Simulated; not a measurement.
`N[Si](O)(S)Cl` + `CB(Cl)Br` → `C[Si](O)(S)Cl` + `NB(Cl)Br`  (redistribution)

Isolated molecules relaxed with PBE0-D4/def2-TZVP; ΔE leaves out vibrations. CCSD(T)/CBS is the MP2 limit (def2-TZVPP, def2-QZVPP) plus CCSD(T) − MP2 in def2-TZVPP, frozen cores. DFT in def2-TZVPP. For Br outer-core shells are correlated without core-valence functions, which leaves a few kJ/mol of doubt a bond. Scalar relativity is left out up to krypton. Each species was taken in one conformer, which may not be the lowest.

Q: Is it downhill or uphill in electronic energy at CCSD(T)/CBS, and by how much? (Best estimate.)

A: The calculation gave: Downhill: ΔE = -56.9 kJ/mol.

Q: What do these levels give: B2PLYP, PBE, PBE0, HF/def2-QZVPP, MP2/CBS(def2), CCSD/CBS(def2)? (Best estimate.)

A: Computed: B2PLYP -59.4, PBE -62.7, PBE0 -61.3, HF/def2-QZVPP -54.0, MP2/CBS(def2) -57.5, CCSD/CBS(def2) -56.2 kJ/mol.

Largest T1 diagnostic among the species: 0.010.

In def2-TZVPP, CCSD(T) changes the Hartree–Fock value by −3.6 kJ/mol (the triples alone add −0.7 kJ/mol) and MP2 changes it by −4.2 kJ/mol.

Wall-clock times of runs on species here (6 to 10 atoms): PBE0-D4/def2-TZVPP single point (4 runs), 1.4 to 4.9 s each; PBE0-D4/def2-TZVP vibrational analysis (3 runs), 48 s to 3.1 min each. They ran on 2 to 4 threads of AMD EPYC 9R45 or Arm Neoverse V2 (where recorded). Some hosts were shared with other jobs. The program was a development build.
